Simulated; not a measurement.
Coulomb parameter of the 5f shell of the mendelevium ion Md3+ in the model configuration [Rn] 5f10 6d2, as a second difference U = [E(n + 0.5) + E(n - 0.5) - 2 E(n)] / (0.5)^2 with all orbitals relaxed. "Bare": the charge of the atom changes with n. "Screened": the 6d shell takes up the change at fixed total charge, which measures U(5f,5f) + U(6d,6d) - 2 U(5f,6d). All-electron calculation, scalar-relativistic Kohn-Sham, LDA (Slater exchange, Perdew-Wang correlation), spin-unpolarised, spherical densities, point nucleus. Program: a radial shooting solver on a logarithmic mesh with Libxc functionals.

| case | configuration | E - E(n) (eV) |
|---|---|---|
| start | [Rn] 5f10 6d2 | 0.000 |
| bare +0.5 | [Rn] 5f10.5 6d2 | -21.059 |
| bare -0.5 | [Rn] 5f9.5 6d2 | 25.253 |
| screened +0.5 | [Rn] 5f10.5 6d1.5 | -9.043 |
| screened -0.5 | [Rn] 5f9.5 6d2.5 | 9.940 |

U(bare) = 16.777 eV, U(screened by 6d) = 3.589 eV, against the Slater integral F0(5f,5f) = 25.168 eV with frozen orbitals.

Run times: 5 timed runs behind this needed 0.26 to 0.27 s of wall time each (median 0.26 s), on one thread of Arm Neoverse N1. The hosts were shared with other jobs.
